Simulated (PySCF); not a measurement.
Compound: C7H7NOS.
Bonds: O1–C2, C2–C3, C3–C4 (aromatic), C4–S5 (aromatic), S5–C6 (aromatic), C6–C7 (aromatic), C7–C8 (aromatic), C8–N9 (aromatic), N9–C10 (aromatic), C3–C10 (aromatic), C6–C10 (aromatic). Hydrogens: H11 on O1; H12, H13 on C2; H14 on C4; H15 on C7; H16 on C8; H17 on N9.

A GFN2-xTB structure was refined with PBE0-D3(BJ)/def2-SVP geometry optimisation, gas phase in PySCF. Its GFN2-xTB values:

| coordinate | GFN2-xTB |
| --- | --- |
| O1–C2 | 1.413 Å |
| O1–H11 | 0.964 Å |
| C2–C3 | 1.500 Å |
| C2–H12 | 1.095 Å |
| C3–C4 | 1.360 Å |
| C3–C10 | 1.417 Å |
| C4–S5 | 1.739 Å |
| C4–H14 | 1.072 Å |
| C6–C7 | 1.407 Å |
| C6–C10 | 1.395 Å |
| C7–C8 | 1.372 Å |
| C7–H15 | 1.071 Å |
| C8–N9 | 1.365 Å |
| C8–H16 | 1.072 Å |
| N9–C10 | 1.358 Å |
| N9–H17 | 1.006 Å |
| C2–C3–C4 | 126.7° |
| C3–C4–S5 | 114.4° |
| C3–C10–C6 | 114.4° |
| C3–C10–N9 | 137.7° |
| C4–C3–C10 | 110.1° |
| C4–S5–C6 | 90.3° |
| S5–C6–C7 | 141.4° |
| S5–C6–C10 | 110.8° |
| O1–C2–C3–C4 | -139° |

Question: How do these coordinates change at the PBE0-D3(BJ)/def2-SVP level?

Answer: 
| coordinate | PBE0-D3(BJ)/def2-SVP (Å or °) | change |
| --- | --- | --- |
| C4–H14 | 1.090 | +0.018 |
| C7–H15 | 1.087 | +0.016 |
| C8–H16 | 1.088 | +0.016 |
| C6–C7 | 1.421 | +0.014 |
| C3–C4 | 1.372 | +0.012 |
| C7–C8 | 1.383 | +0.011 |
| C3–C10 | 1.425 | +0.008 |
| C2–H12 | 1.103 | +0.008 |
| C8–N9 | 1.372 | +0.007 |
| N9–C10 | 1.365 | +0.007 |
| N9–H17 | 1.011 | +0.005 |
| O1–C2 | 1.410 | -0.003 |
| C2–C3 | 1.497 | -0.003 |
| C4–S5 | 1.740 | +0.001 |
| O1–H11 | 0.964 | 0.000 |
| C6–C10 | 1.395 | 0.000 |
| C2–C3–C4 | 127.6 | +0.9 |
| C4–S5–C6 | 91.2 | +0.9 |
| C3–C10–C6 | 115.2 | +0.8 |
| C3–C10–N9 | 136.9 | -0.8 |
| S5–C6–C10 | 110.0 | -0.8 |
| S5–C6–C7 | 142.0 | +0.6 |
| C4–C3–C10 | 109.6 | -0.5 |
| C3–C4–S5 | 113.9 | -0.5 |
| O1–C2–C3–C4 | -144 | -5 |

The energy falls by 0.048 eV over 7 energy and gradient evaluations, the largest force component goes from 0.0123 to 3.7e-04 Eh/bohr, and the atoms move by 0.057 Å rms after alignment. The bond that changes most is C4–H14 (aromatic CH next to a ring sulfur to aromatic hydrogen), which lengthens by 0.018 Å. Bonds longer at the end by more than 0.005 Å: 11 of 18; shorter: 0. Rotational constants go from 1644, 1199, 712.3 to 1630, 1209, 710.2 MHz.

The run used 179 basis functions and 49 SCF cycles in all. The run took about 4 min of CPU time (one thread, shared machine).

Whether it is a minimum is left open (no frequencies). One conformer, not necessarily the lowest.

Conformer computed: `[OH:1][CH2:2][c:3]1[cH:4][s:5][c:6]2[cH:7][cH:8][nH:9][c:10]12`: O1–C2–C3–C4 -144°, H–O1–C2–C3 60°.
